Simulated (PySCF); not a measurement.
Spin-rotation constants: `C=CCP1CCC(=O)CC1`, C8H13OP

Geometry:
```csv
atom,x (Å),y (Å),z (Å)
C1,3.474,0.741,0.495
C2,2.887,-0.095,-0.343
C3,1.716,-0.949,0.000
P4,0.209,-0.393,-0.959
C5,-0.214,1.112,0.050
C6,-1.679,1.496,-0.173
C7,-2.605,0.412,0.333
O8,-3.399,0.601,1.220
C9,-2.450,-0.931,-0.345
C10,-1.043,-1.496,-0.132
H11,3.142,0.852,1.514
H12,4.316,1.344,0.201
H13,3.241,-0.184,-1.362
H14,1.504,-0.920,1.072
H15,1.906,-1.984,-0.301
H16,-0.032,0.918,1.111
H17,0.435,1.934,-0.263
H18,-1.910,2.426,0.352
H19,-1.859,1.640,-1.242
H20,-3.198,-1.616,0.063
H21,-2.634,-0.807,-1.415
H22,-0.980,-2.493,-0.575
H23,-0.830,-1.582,0.938
```

Theory: GIAO B3LYP/pcSseg-1 magnetisability, rotational g tensor and spin-rotation constants, non-relativistic, gas phase (PySCF). Geometry: GFN2-xTB.

Task: Give the nuclear spin-rotation constants along the inertial axes (H = +C I·J) beside the isotropic shieldings.

Result: Rotational constants 2.4398, 0.6434, 0.5705 GHz. A star marks the isotopologue with that one atom substituted, in its own axes.
| atom | isotope | Caa (kHz) | Cbb (kHz) | Ccc (kHz) | mean (kHz) | σ (ppm) |
| --- | --- | --- | --- | --- | --- | --- |
| P4 | 31P | 3.643 | 0.971 | 0.813 | 1.809 | 363.0 |
| H11 | 1H | -0.191 | -0.047 | 0.013 | -0.075 | 26.5 |
| H12 | 1H | 0.030 | -0.044 | -0.043 | -0.019 | 26.7 |
| H13 | 1H | -0.153 | -0.053 | 0.018 | -0.063 | 25.7 |
| H14 | 1H | -0.232 | -0.068 | 0.005 | -0.098 | 29.9 |
| H15 | 1H | -0.239 | 0.023 | -0.066 | -0.094 | 29.1 |
| H16 | 1H | -0.280 | -0.069 | 0.012 | -0.112 | 30.5 |
| H17 | 1H | -0.139 | -0.029 | -0.047 | -0.072 | 29.5 |
| H18 | 1H | -0.259 | 0.027 | -0.065 | -0.099 | 29.3 |
| H19 | 1H | -0.270 | -0.074 | 0.025 | -0.107 | 29.3 |
| H20 | 1H | -0.111 | -0.036 | -0.044 | -0.064 | 29.4 |
| H21 | 1H | -0.283 | -0.060 | 0.015 | -0.109 | 29.3 |
| H22 | 1H | -0.258 | 0.024 | -0.069 | -0.101 | 29.7 |
| H23 | 1H | -0.280 | -0.068 | 0.012 | -0.112 | 30.3 |
| C1 | 13C* | 0.798 | 0.159 | 0.193 | 0.383 | 60.8 |
| C2 | 13C* | 0.856 | 0.189 | 0.215 | 0.420 | 37.7 |
| C3 | 13C* | 0.442 | 0.142 | 0.103 | 0.229 | 134.5 |
| C5 | 13C* | 0.470 | 0.109 | 0.098 | 0.226 | 145.3 |
| C6 | 13C* | 0.502 | 0.109 | 0.108 | 0.240 | 137.9 |
| C7 | 13C* | 1.012 | 0.368 | 0.205 | 0.529 | -34.3 |
| O8 | 17O* | -1.607 | -0.458 | -0.261 | -0.775 | -349.1 |

For the geometry as given, no vibrational averaging.

The PySCF run behind this (23 atoms in its input) needed 3.1 min on one thread of Intel Xeon at 2.5 GHz, with a peak memory of 1.1 GiB. The host was shared, so the time is rough.
